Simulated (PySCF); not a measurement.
A PySCF script (with the pyscf-properties extension) for the NMR shieldings of `InChI=1S/CH11GeNSi2/c4-2-1-3-5/h3H,1-2H2,4-5H3`, on a GFN2-xTB geometry:

```python
import basis_set_exchange as bse
import numpy as np
from pyscf import gto, dft
from pyscf.prop import nmr

atoms = """
Si   -2.419576    0.436452    0.579526
N    -1.181803    0.454373   -0.609298
C    -0.395743   -0.711281   -0.929524
Ge    1.105528   -1.096906    0.347746
Si    2.412916    0.789847    0.806060
H    -2.988751    1.779358    0.492907
H    -3.339625   -0.624189    0.165682
H    -1.978409    0.167556    1.961447
H    -0.634965    1.300243   -0.688133
H     0.028518   -0.591809   -1.934592
H    -1.067602   -1.570282   -0.968894
H     0.502849   -1.722709    1.588418
H     1.865110   -2.273676   -0.235769
H     3.791982    0.446255    1.150737
H     2.454619    1.658403   -0.375860
H     1.837353    1.567310    1.905620
"""
names = dict.fromkeys(["Si", "N", "C", "Ge", "H"], "pcSseg-1")
basis = {el: gto.basis.parse(bse.get_basis(n, elements=[el], fmt="nwchem")) for el, n in names.items()}
mol = gto.M(atom=atoms, basis=basis, charge=0, verbose=0)
mf = dft.RKS(mol, xc="PBE0")
mf.grids.level = 2
mf.grids.alignment = dft.numint.BLKSIZE   # the property module wants whole blocks of grid points
mf.conv_tol = 1e-9
mf.kernel()

calc = nmr.RKS(mf)   # GIAO
C = mf.mo_coeff
Co = C[:, mf.mo_occ > 0]
resp = mf.gen_response(singlet=True, hermi=2)
def vind(x):   # induced exchange potential for any number of trial vectors
    d = np.einsum("pi,xij,qj->xpq", C, 2 * x.reshape(-1, C.shape[1], Co.shape[1]), Co, optimize=True)
    return np.einsum("xpq,pi,qj->xij", resp(d - d.transpose(0, 2, 1)), C, Co, optimize=True).ravel()
mo1, _ = nmr.rhf.solve_mo1(calc, with_cphf=vind)
sigma = calc.kernel(mo1)
for i, s in enumerate(sigma):   # ppm
    print("%2d %-2s %9.2f" % (i, mol.atom_pure_symbol(i), np.trace(s) / 3))
```

Question: Give the expected output.

Answer: 
```
 0 Si    405.31
 1 N     248.49
 2 C     150.03
 3 Ge   1615.32
 4 Si    466.62
 5 H      27.21
 6 H      27.21
 7 H      26.84
 8 H      32.06
 9 H      28.28
10 H      28.63
11 H      27.69
12 H      28.09
13 H      28.15
14 H      28.18
15 H      28.05
```

These numbers come from an equivalent density-fitted implementation of the same equations, which agrees with the script to about 0.01 ppm for H and up to a few tenths of a ppm for heavy atoms, so last digits may differ.

Relativistic effects, spin–orbit coupling among them, are left out; they matter for Ge and for the light atoms bonded to it.

Size and cost of the density-fitted run: 178 basis functions, 62 s wall time on 1 thread of an Arm Neoverse N1, shared host; peak memory 0.86 GiB.
